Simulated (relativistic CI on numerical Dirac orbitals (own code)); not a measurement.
**Electric-dipole lines of Mc62+**

Computed by Dirac-Coulomb-Breit CI, KLI orbitals optimised for each configuration, QED by a radiative potential, unscaled Slater integrals (own radial code, finite nucleus).

Configuration list (outside the closed core [Ar] 3d10): 4s2.4p6.4d10.4f7, 4s2.4p6.4d9.4f8, 4s2.4p6.4d10.4f6.5s, 4s2.4p5.4d10.4f8, 4s2.4p6.4d10.4f5.5s2, 4s2.4p6.4d10.4f6.5p, 4s.4p6.4d10.4f8, 4s2.4p6.4d10.4f6.6s, 4p6.4d10.4f9, 4p6.4d10.4f7.5s2. Levels of other configurations are missing.

| λ vac (Å) | Lower | Upper | A (s⁻¹) | E lower (eV) | E upper (eV) |
| --- | --- | --- | --- | --- | --- |
| 22.296 | 4s2.4p6.4d10.4f7 4D°_7/2 [1] | 4s2.4p6.4d9.4f8 4D_7/2 [398] | 3.69e+10 | 0.000 | 556.087 |
| 22.445 | 4s2.4p6.4d10.4f7 4D°_7/2 [1] | 4s2.4p6.4d9.4f8 4D_5/2 [383] | 3.14e+12 | 0.000 | 552.389 |
| 22.490 | 4s2.4p6.4d10.4f7 4D°_7/2 [1] | 4s2.4p6.4d9.4f8 4D_7/2 [380] | 1.84e+12 | 0.000 | 551.285 |
| 22.491 | 4s2.4p6.4d10.4f7 4D°_7/2 [1] | 4s2.4p6.4d9.4f8 4G_5/2 [379] | 9.83e+11 | 0.000 | 551.267 |
| 22.525 | 4s2.4p6.4d10.4f7 4D°_7/2 [1] | 4s2.4p6.4d9.4f8 4F_7/2 [373] | 3.93e+12 | 0.000 | 550.421 |
| 22.553 | 4s2.4p6.4d10.4f7 4D°_7/2 [1] | 4s2.4p6.4d9.4f8 4P_5/2 [370] | 4.39e+12 | 0.000 | 549.749 |
| 22.565 | 4s2.4p6.4d10.4f7 4D°_7/2 [1] | 4s2.4p6.4d9.4f8 4F_7/2 [369] | 3.31e+12 | 0.000 | 549.449 |
| 23.232 | 4s2.4p6.4d10.4f7 4D°_7/2 [1] | 4s2.4p6.4d9.4f8 4F_9/2 [343] | 4.85e+12 | 0.000 | 533.686 |
| 23.947 | 4s2.4p6.4d10.4f7 6P°_7/2 [2] | 4s2.4p6.4d9.4f8 4F_9/2 [399] | 4.02e+11 | 38.741 | 556.474 |
| 24.087 | 4s2.4p6.4d10.4f7 4D°_7/2 [1] | 4s2.4p6.4d9.4f8 4F_9/2 [338] | 3.96e+10 | 0.000 | 514.734 |
| 24.227 | 4s2.4p6.4d10.4f7 6P°_7/2 [2] | 4s2.4p6.4d9.4f8 2G_9/2 [375] | 5.80e+10 | 38.741 | 550.499 |
| 24.291 | 4s2.4p6.4d10.4f7 6P°_7/2 [2] | 4s2.4p6.4d9.4f8 4G_9/2 [367] | 2.25e+10 | 38.741 | 549.159 |
| 24.314 | 4s2.4p6.4d10.4f7 4H°_9/2 [3] | 4s2.4p6.4d9.4f8 4F_9/2 [399] | 6.74e+10 | 46.550 | 556.474 |
| 24.431 | 4s2.4p6.4d10.4f7 4H°_9/2 [3] | 4s2.4p6.4d9.4f8 6G_11/2 [388] | 6.16e+10 | 46.550 | 554.036 |
| 24.442 | 4s2.4p6.4d10.4f7 6P°_7/2 [2] | 4s2.4p6.4d9.4f8 6D_9/2 [360] | 8.92e+10 | 38.741 | 546.003 |
| 24.532 | 4s2.4p6.4d10.4f7 4H°_9/2 [3] | 4s2.4p6.4d9.4f8 4G_11/2 [382] | 7.68e+10 | 46.550 | 551.950 |
| 24.573 | 4s2.4p6.4d10.4f7 2H°_11/2 [6] | 4s2.4p6.4d9.4f8 4G_11/2 [400] | 2.96e+10 | 51.956 | 556.510 |
| 24.582 | 4s2.4p6.4d10.4f7 4H°_9/2 [3] | 4s2.4p6.4d9.4f8 4G_11/2 [377] | 6.80e+10 | 46.550 | 550.930 |
| 24.584 | 4s2.4p6.4d10.4f7 4F°_5/2 [4] | 4s2.4p6.4d9.4f8 4D_7/2 [380] | 3.56e+10 | 46.951 | 551.285 |
| 24.584 | 4s2.4p6.4d10.4f7 6P°_7/2 [2] | 4s2.4p6.4d9.4f8 4G_9/2 [354] | 6.82e+10 | 38.741 | 543.071 |
| 24.585 | 4s2.4p6.4d10.4f7 2L°_17/2 [5] | 4s2.4p6.4d9.4f8 4L_19/2 [385] | 3.73e+10 | 48.208 | 552.518 |
| 24.595 | 4s2.4p6.4d10.4f7 4D°_7/2 [1] | 4s2.4p6.4d9.4f8 4F_9/2 [334] | 1.93e+11 | 0.000 | 504.112 |
| 24.601 | 4s2.4p6.4d10.4f7 2F°_7/2 [7] | 4s2.4p6.4d9.4f8 4F_9/2 [399] | 1.14e+11 | 52.488 | 556.474 |
| 24.651 | 4s2.4p6.4d10.4f7 2F°_7/2 [7] | 4s2.4p6.4d9.4f8 2G_9/2 [394] | 3.42e+10 | 52.488 | 555.450 |
| 24.674 | 4s2.4p6.4d10.4f7 4F°_5/2 [4] | 4s2.4p6.4d9.4f8 4F_7/2 [369] | 6.70e+10 | 46.951 | 549.449 |
| 24.738 | 4s2.4p6.4d10.4f7 2L°_17/2 [5] | 4s2.4p6.4d9.4f8 4L_19/2 [368] | 4.29e+10 | 48.208 | 549.398 |
| 24.788 | 4s2.4p6.4d10.4f7 4H°_9/2 [3] | 4s2.4p6.4d9.4f8 6F_11/2 [362] | 4.71e+10 | 46.550 | 546.731 |
| 24.796 | 4s2.4p6.4d10.4f7 2I°_13/2 [8] | 4s2.4p6.4d9.4f8 4I_15/2 [387] | 5.01e+10 | 52.714 | 552.740 |
| 24.899 | 4s2.4p6.4d10.4f7 4H°_9/2 [3] | 4s2.4p6.4d9.4f8 6F_11/2 [356] | 4.11e+10 | 46.550 | 544.493 |
| 25.023 | 4s2.4p6.4d10.4f7 4H°_11/2 [12] | 4s2.4p6.4d9.4f8 2I_13/2 [396] | 7.53e+10 | 60.133 | 555.622 |

Terms are leading LS components. Brackets give the number of a level in order of energy, since labels repeat. The list gives strong lines, with weight on those to low levels, without lines whose two gauges differ by over a factor of 2.5, among the lowest 400 of 8893 levels, so that lines to higher ones, which can be the strongest, are missing. Levels whose partners in the same complex of configurations lie outside the list can be far off, and so can their lines. Rates are taken at the computed energies, electric ones in the length gauge.

At this charge energies of transitions that change n are usually good to better than 1 %, and those within a shell (Δn = 0) to a few per cent.

LS names give the leading component of a level, which can be under half, so a name can repeat, a term be missing and a line seem to break the LS rules.

The run behind this took 9.6 s of wall time on one thread (processor not recorded).
